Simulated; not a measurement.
Consider the substitution at a C–B bond: `CB(O[SiH3])O[SiH3]` + `BSC(O)O` → `BSC(O)OC` + `[SiH3]OBO[SiH3]`.

Computed with an electronic-structure code on PBE0-D4/def2-TZVP structures; ΔE is electronic, products minus reactants. CCSD(T)/CBS is the MP2 limit (def2-TZVPP, def2-QZVPP) plus CCSD(T) − MP2 in def2-TZVPP, frozen cores. DFT in def2-TZVPP. B3LYP here is the variant with VWN-RPA as its local correlation; programs differ in this. One conformer a species, not always the lowest.

```tsv
level	ΔE (kJ/mol)
PBE0-D4	82.7
PBE	78.0
r2SCAN	81.1
B3LYP	73.3
HF/def2-TZVPP	69.7
MP2/def2-TZVPP	77.9
MP2/CBS(def2)	81.5
CCSD/CBS(def2)	79.8
```

(1) What does CCSD(T)/CBS give? (Estimate.)

Largest T1 diagnostic among the species: 0.014.

Results:

(1) The program gave: +79.1 kJ/mol. The listed levels differ from it by 3.6, -1.1, 2.0, -5.8, -9.4, -1.2, 2.4, 0.7 kJ/mol.

In def2-TZVPP, CCSD(T) changes the Hartree–Fock value by +5.8 kJ/mol (the triples alone add −0.8 kJ/mol) and MP2 changes it by +8.2 kJ/mol. From PBE to PBE0 (25 % exact exchange), in def2-TZVPP and without D4, ΔE moves by +3.0 kJ/mol. The D4 term adds +3.3 kJ/mol with B3LYP and +1.7 kJ/mol with PBE0; it sums over pairs of atoms, weighted by their polarisabilities, and B3LYP, whose exchange is more repulsive, gets the larger term.

CCSD(T)/CBS has its own doubt, a few kJ/mol and more with outer-core shells, so smaller differences from it don't rank the levels.

Wall times of runs on species here (10 to 15 atoms): PBE0-D4/def2-TZVPP single point (4 runs), 2.6 to 4.5 s each on 2 to 4 threads, plus one NVIDIA H100 GPU for 2 of the runs; PBE0-D4/def2-TZVP vibrational analysis, 2.7 min on 4 threads. They ran on various AMD EPYC and Arm Neoverse processors. The hosts and some GPUs were shared, so the times are rough. The program was a development build.
